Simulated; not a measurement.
Isolated molecules relaxed with PBE0-D4/def2-TZVP; ΔE leaves out vibrations. CBS: MP2 limit from def2 TZ/QZ plus the TZ coupled-cluster correction, frozen cores. This one scheme is used for every species. Elements past krypton have def2 core potentials. For Sn outer-core shells are correlated without core-valence functions, which leaves a few kJ/mol of doubt a bond. Each species was taken in one conformer, which may not be the lowest.

`CC#C[SiH3]` + `[NH2][SnH2][OH]` → `[OH][SnH2][NH][SiH3]` + `C#CC`  (ligand exchange at the Si–C bond)

```tsv
species	CCSD(T)/CBS(def2) energy (Eh)
`CC#C[SiH3]`	-406.79117
`[NH2][SnH2][OH]`	-346.92092
`[OH][SnH2][NH][SiH3]`	-637.22589
`C#CC`	-116.49627
```

Question: Work out ΔE.

Answer: ΔE = (-637.22589) + (-116.49627) − (-406.79117) − (-346.92092) = -0.01007 Eh = -6.3 kcal/mol.

Largest T1 diagnostic among the species: 0.013.

From PBE to PBE0 (25 % exact exchange), in def2-TZVPP and without D4, ΔE moves by −1.0 kcal/mol. The D4 term adds −1.1 kcal/mol with B3LYP and −0.6 kcal/mol with PBE0; it sums over pairs of atoms, weighted by their polarisabilities, and B3LYP, whose exchange is more repulsive, gets the larger term.

B3LYP here is the variant with VWN-RPA as its local correlation; programs differ in this.

Wall-clock times of runs on species here (7 to 11 atoms): PBE0-D4/def2-TZVPP single point (4 runs), 0.75 to 3.3 s each; PBE0-D4/def2-TZVP vibrational analysis (3 runs), 21 s to 2.7 min each. They ran on 2 to 4 threads of Arm Neoverse V1. The hosts were shared with other jobs. The program was a development build.
